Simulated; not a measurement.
Program: an electronic-structure code.

Input file:

```yaml
crystal:
  lattice:
    - [10.86, 0.0, 0.0]
    - [0.0, 10.86, 0.0]
    - [0.0, 0.0, 10.86]
  atoms:
    - { symbol: Si, position: [0.49939188, 0.00145146, 0.00048864] }
    - { symbol: Si, position: [0.6251331, 0.12495192, 0.12480853] }
    - { symbol: Si, position: [0.74993428, 0.25012474, -0.00031871] }
    - { symbol: Si, position: [0.87511783, 0.37493382, 0.12478453] }
    - { symbol: Si, position: [0.74951085, -0.0001891, 0.24987339] }
    - { symbol: Si, position: [0.87670544, 0.1234243, 0.37274513] }
    - { symbol: Si, position: [0.00020993, -0.00018306, -0.00096808] }
    - { symbol: Si, position: [0.1230814, 0.12346092, 0.12618466] }
    - { symbol: Si, position: [0.25159561, 0.24925624, 0.00047642] }
    - { symbol: Si, position: [0.3751335, 0.37497765, 0.12475775] }
    - { symbol: Si, position: [0.50025496, 0.49980847, -0.00034208] }
    - { symbol: Si, position: [0.62507282, 0.6249429, 0.1248174] }
    - { symbol: Si, position: [0.75083216, 0.74846656, 0.00055516] }
    - { symbol: Si, position: [0.87668214, 0.87691623, 0.12626146] }
    - { symbol: Si, position: [0.25033098, 0.00017074, 0.24947824] }
    - { symbol: Si, position: [0.37362405, 0.12343304, 0.37677816] }
    - { symbol: Si, position: [0.49939533, 0.24924963, 0.24829815] }
    - { symbol: Si, position: [0.62515144, 0.37494888, 0.37478334] }
    - { symbol: Si, position: [0.75091588, 0.50072468, 0.2483266] }
    - { symbol: Si, position: [0.87667158, 0.62652722, 0.37683856] }
    - { symbol: Si, position: [0.5008012, -0.00025705, 0.49956967] }
    - { symbol: Si, position: [0.62507399, 0.12489735, 0.62471202] }
    - { symbol: Si, position: [0.7508835, 0.2491652, 0.50123156] }
    - { symbol: Si, position: [0.87516276, 0.37496531, 0.62467192] }
    - { symbol: Si, position: [0.75084647, 0.00144617, 0.74903446] }
    - { symbol: Si, position: [0.87504783, 0.12500335, 0.87482352] }
    - { symbol: Si, position: [-0.00138464, 0.50070744, 0.0005204] }
    - { symbol: Si, position: [0.12709912, 0.62646567, 0.12633938] }
    - { symbol: Si, position: [0.24989067, 0.75008366, -0.00090012] }
    - { symbol: Si, position: [0.37363013, 0.87291606, 0.12619588] }
    - { symbol: Si, position: [0.00027253, 0.25064056, 0.24987581] }
    - { symbol: Si, position: [0.1251479, 0.37492573, 0.37474651] }
    - { symbol: Si, position: [0.2500108, 0.49926839, 0.24990358] }
    - { symbol: Si, position: [0.37361745, 0.62647537, 0.37276347] }
    - { symbol: Si, position: [0.5007824, 0.75012461, 0.24991667] }
    - { symbol: Si, position: [0.62518658, 0.87492947, 0.37474077] }
    - { symbol: Si, position: [0.00018566, -0.00019515, 0.49960619] }
    - { symbol: Si, position: [0.12709201, 0.12329202, 0.62320229] }
    - { symbol: Si, position: [0.24990923, 0.25051908, 0.49962854] }
    - { symbol: Si, position: [0.37507834, 0.37480355, 0.62472844] }
    - { symbol: Si, position: [0.49935098, 0.50062244, 0.50128003] }
    - { symbol: Si, position: [0.6251334, 0.62488791, 0.62477641] }
    - { symbol: Si, position: [0.74943808, 0.7500729, 0.4996821] }
    - { symbol: Si, position: [0.87665385, 0.87296853, 0.62319457] }
    - { symbol: Si, position: [0.2500022, -0.00024315, 0.75044559] }
    - { symbol: Si, position: [0.37509313, 0.12494857, 0.87475384] }
    - { symbol: Si, position: [0.50023527, 0.25002779, 0.74986852] }
    - { symbol: Si, position: [0.62508022, 0.37494155, 0.87473931] }
    - { symbol: Si, position: [0.75003405, 0.49977149, 0.74989075] }
    - { symbol: Si, position: [0.87509941, 0.62497654, 0.87476914] }
    - { symbol: Si, position: [0.00015102, 0.75003743, 0.2498403] }
    - { symbol: Si, position: [0.00029274, 0.49927306, 0.49957271] }
    - { symbol: Si, position: [0.12307422, 0.62637023, 0.62331087] }
    - { symbol: Si, position: [0.25024378, 0.74975426, 0.49997286] }
    - { symbol: Si, position: [0.37365817, 0.87691551, 0.62325873] }
    - { symbol: Si, position: [-0.00139676, 0.2491587, 0.74896822] }
    - { symbol: Si, position: [0.12506192, 0.37492941, 0.87475024] }
    - { symbol: Si, position: [0.2516417, 0.5005945, 0.74906675] }
    - { symbol: Si, position: [0.37507102, 0.62490903, 0.8748762] }
    - { symbol: Si, position: [0.4993778, 0.74838776, 0.7491014] }
    - { symbol: Si, position: [0.62512038, 0.87493246, 0.87478201] }
    - { symbol: Si, position: [0.00021964, 0.75009037, 0.75042503] }
    - { symbol: Si, position: [0.1250745, 0.87494349, 0.87472269] }
total_charge: 2
basis:
  ecutwfc: 420.0
kpoints:
  mp_grid: { grid: [1, 1, 1] }
hamiltonian:
  xc: pbe
  pseudopotentials: { kind: paw, paw: { folder: soft_1 } }
scf:
  occupations: { method: fermi_dirac, width: 0.02 }
  lower_state_search: "off"
  max_iter: 50
neb:
  images: 2
  f_tol: 0.05
  max_iterations: 8
  order_check: false
  climbing: false
  final_atoms:
    - { symbol: Si, position: [0.5, 0.0, 0.0] }
    - { symbol: Si, position: [0.62576487, 0.12655089, 0.12576487] }
    - { symbol: Si, position: [0.74996779, 0.25003221, -5.736e-05] }
    - { symbol: Si, position: [0.87344911, 0.37423513, 0.12576487] }
    - { symbol: Si, position: [0.75150045, -0.00202413, 0.25150045] }
    - { symbol: Si, position: [0.87513679, 0.12486321, 0.37513679] }
    - { symbol: Si, position: [0.0, 0.0, 0.0] }
    - { symbol: Si, position: [0.12490709, 0.12490709, 0.12429987] }
    - { symbol: Si, position: [0.25003221, 0.25003221, 5.736e-05] }
    - { symbol: Si, position: [0.37516387, 0.37516387, 0.12483613] }
    - { symbol: Si, position: [0.5, 0.5, 0.0] }
    - { symbol: Si, position: [0.62483613, 0.62483613, 0.12483613] }
    - { symbol: Si, position: [0.74996779, 0.74996779, 5.736e-05] }
    - { symbol: Si, position: [0.87509291, 0.87509291, 0.12429987] }
    - { symbol: Si, position: [0.24849955, 0.00202413, 0.25150045] }
    - { symbol: Si, position: [0.37570013, 0.12490709, 0.37509291] }
    - { symbol: Si, position: [0.49994264, 0.25003221, 0.24996779] }
    - { symbol: Si, position: [0.62576487, 0.37423513, 0.37344911] }
    - { symbol: Si, position: [0.74996779, 0.50005736, 0.24996779] }
    - { symbol: Si, position: [0.87509291, 0.62429987, 0.37509291] }
    - { symbol: Si, position: [0.5, 0.0, 0.5] }
    - { symbol: Si, position: [0.62429987, 0.12490709, 0.62490709] }
    - { symbol: Si, position: [0.75150045, 0.24849955, 0.50202413] }
    - { symbol: Si, position: [0.87509291, 0.37570013, 0.62490709] }
    - { symbol: Si, position: [0.75150045, 0.00202413, 0.74849955] }
    - { symbol: Si, position: [0.87509291, 0.12490709, 0.87570013] }
    - { symbol: Si, position: [0.0, 0.5, 0.0] }
    - { symbol: Si, position: [0.12655089, 0.62576487, 0.12576487] }
    - { symbol: Si, position: [0.25003221, 0.74996779, -5.736e-05] }
    - { symbol: Si, position: [0.37423513, 0.87344911, 0.12576487] }
    - { symbol: Si, position: [0.00202413, 0.24849955, 0.25150045] }
    - { symbol: Si, position: [0.12490709, 0.37570013, 0.37509291] }
    - { symbol: Si, position: [0.25003221, 0.49994264, 0.24996779] }
    - { symbol: Si, position: [0.37423513, 0.62576487, 0.37344911] }
    - { symbol: Si, position: [0.50005736, 0.74996779, 0.24996779] }
    - { symbol: Si, position: [0.62429987, 0.87509291, 0.37509291] }
    - { symbol: Si, position: [0.12486321, -0.12486321, 0.37513679] }
    - { symbol: Si, position: [0.12486321, 0.12486321, 0.62486321] }
    - { symbol: Si, position: [0.24849955, 0.24849955, 0.49797587] }
    - { symbol: Si, position: [0.37423513, 0.37423513, 0.62655089] }
    - { symbol: Si, position: [0.5, 0.5, 0.5] }
    - { symbol: Si, position: [0.62576487, 0.62576487, 0.62655089] }
    - { symbol: Si, position: [0.75150045, 0.75150045, 0.49797587] }
    - { symbol: Si, position: [0.87513679, 0.87513679, 0.62486321] }
    - { symbol: Si, position: [0.24849955, -0.00202413, 0.74849955] }
    - { symbol: Si, position: [0.37423513, 0.12655089, 0.87423513] }
    - { symbol: Si, position: [0.50005736, 0.25003221, 0.75003221] }
    - { symbol: Si, position: [0.62483613, 0.37516387, 0.87516387] }
    - { symbol: Si, position: [0.74996779, 0.49994264, 0.75003221] }
    - { symbol: Si, position: [0.87344911, 0.62576487, 0.87423513] }
    - { symbol: Si, position: [-0.00202413, 0.75150045, 0.25150045] }
    - { symbol: Si, position: [0.0, 0.5, 0.5] }
    - { symbol: Si, position: [0.12490709, 0.62429987, 0.62490709] }
    - { symbol: Si, position: [0.24849955, 0.75150045, 0.50202413] }
    - { symbol: Si, position: [0.37570013, 0.87509291, 0.62490709] }
    - { symbol: Si, position: [-0.00202413, 0.24849955, 0.74849955] }
    - { symbol: Si, position: [0.12655089, 0.37423513, 0.87423513] }
    - { symbol: Si, position: [0.25003221, 0.50005736, 0.75003221] }
    - { symbol: Si, position: [0.37516387, 0.62483613, 0.87516387] }
    - { symbol: Si, position: [0.49994264, 0.74996779, 0.75003221] }
    - { symbol: Si, position: [0.62576487, 0.87344911, 0.87423513] }
    - { symbol: Si, position: [0.00202413, 0.75150045, 0.74849955] }
```

Command:

```bash
$ dft run input.yaml --threads 4 --pin off --max-ram 10240MiB --backend cpu --events-out ev --progress --plain --runs-dir out
```

Problem. What happens when this is run?

Solution. The program refused the input.

```
Error: invalid value for `neb.final_atoms`: lists 62 atoms but crystal.atoms has 63 — the final endpoint must contain the same atoms in the same order
```

Run time: the PBE path search behind this (63 atoms in its input) lasted 0.04 s of wall time on 4 threads of Arm Neoverse V1. The host was shared, so the time is rough. The program was a development build.
